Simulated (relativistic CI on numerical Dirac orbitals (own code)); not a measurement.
**Fl⁶⁵⁺: q coefficients and field-shift factors**

These numbers are calculated, not measured: Dirac-Coulomb-Breit CI, orbitals from a KLI potential per configuration, derivatives by finite differences, unscaled Slater integrals, QED left out (own radial code, finite nucleus).

Configuration list (outside the closed core [Ar] 3d10 4p6): 4s2 4d10 4f3, 4s2 4d10 4f2 5s, 4s2 4d10 4f 5s2, 4s2 4d10 4f2 5p, 4s 4d10 4f4, 4s2 4d10 4f 5s 5p, 4s2 4d10 4f2 5d, 4s2 4d9 4f2 5s2. Levels of other configurations are missing.

With x = (α/α₀)² − 1 an excitation energy changes as ω = ω₀ + qx; K = 2q/ω₀ is the relative enhancement. Terms are leading LS components, so labels can repeat. The field-shift factor is F = δν/δ⟨r²⟩ for the transition from the lowest level.

Lowest level 4s2 4d10 4f3 4I°_9/2.

| Level | ω₀ (cm⁻¹) | q (cm⁻¹) | F (GHz/fm²) |
| --- | --- | --- | --- |
| 4s2 4d10 4f3 2D°_3/2 | 91981 | 5496 | 8.59 |
| 4s2 4d10 4f3 2F°_5/2 | 150652 | 9838 | 15.4 |
| 4s2 4d10 4f3 4I°_11/2 | 373665 | 366600 | 160 |
| 4s2 4d10 4f3 2G°_9/2 | 418122 | 364000 | 162 |
| 4s2 4d10 4f3 2K°_13/2 | 450878 | 365800 | 167 |
| 4s2 4d10 4f3 4F°_5/2 | 456132 | 371000 | 167 |
| 4s2 4d10 4f3 2G°_7/2 | 458642 | 368000 | 167 |
| 4s2 4d10 4f3 4S°_3/2 | 459241 | 372600 | 168 |
| 4s2 4d10 4f3 2L°_15/2 | 490118 | 360800 | 169 |
| 4s2 4d10 4f3 4G°_7/2 | 503824 | 376600 | 173 |
| 4s2 4d10 4f3 4D°_5/2 | 526595 | 370000 | 173 |
| 4s2 4d10 4f3 4D°_1/2 | 527046 | 370100 | 173 |
| 4s2 4d10 4f3 2I°_11/2 | 527472 | 364400 | 172 |

At this charge energies of transitions that change n are usually good to better than 1 %, and those within a shell (Δn = 0) to a few per cent.

Task: Which transition from the lowest level has the largest |K|?

Result: 4s2 4d10 4f3 4I°_11/2 at 373665 cm⁻¹, K = 1.96.
